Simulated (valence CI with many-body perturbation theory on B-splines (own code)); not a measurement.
Results of a calculation; reference values are marked as such.
Basis-set convergence for Es⁷⁶⁺

Method: valence CI with perturbative core correlation (CI+MBPT): five valence electrons over a frozen Dirac-Fock core [Ar], radial functions for each j: 7 s, 7 p, 8 d, 6 f, 4 g, 1 h, with the one-electron correlation potential Σ1 (screened to all orders), the two-electron term Σ2, the three-electron term Σ3, Breit, model QED; selected single and double excitations, second order for the rest, scaled by the run's own slope (own B-spline code, finite nucleus).

No measured spectrum was set against this ion. As an estimate, large intervals hold to a few tenths of a per cent, small ones and those within an open d or f shell to about a per cent. The list stops below the first excitations out of the core. Only levels of the ground parity were solved; by the run's estimate the other parity begins above the list, which can be wrong where configurations are misplaced.

The reference run has the lowest level (3d3/2^4 3d5/2) J=5/2 and an ionisation energy of 9908.32 eV. Its largest variational space holds 20000 state functions.

Levels are named by their leading jj configuration (3d3/2^4 stands for four electrons in 3d with j = 3/2), which in mixed levels can hold well under half, so a name can repeat and another be missing. Letters in brackets count levels of one name in rising energy.

Changed runs:
A. basis 6 s, 6 p, 5 d, 5 f, 1 g
B. basis 5 s, 5 p, 4 d, 4 f

Excitation energies of the reference run in cm⁻¹, and shifts in cm⁻¹:

```tsv
Level	Reference	A	B
(3d3/2^3 3d5/2^2) J=5/2 [a]	2118590	-344	-694
(3d3/2^3 3d5/2^2) J=11/2	2233580	+36	+197
(3d3/2^3 3d5/2^2) J=7/2 [a]	2236650	-104	+106
(3d3/2^3 3d5/2^2) J=3/2 [a]	2272890	-138	+33
(3d3/2^3 3d5/2^2) J=9/2	2316680	-12	+606
(3d3/2^3 3d5/2^2) J=5/2 [b]	2374260	-38	+893
(3d3/2^3 3d5/2^2) J=7/2 [b]	2419370	+45	+981
(3d3/2^3 3d5/2^2) J=1/2	2449890	-18	+1072
(3d3/2^3 3d5/2^2) J=3/2 [b]	2665040	+147	+1593
Ionisation energy (eV)	9908.32	-0.10	-0.21
```

Cost: 3 timed runs behind this took 17 to 34 s of wall time each, on one thread of Arm Neoverse V1. The hosts were shared, so the times are rough.
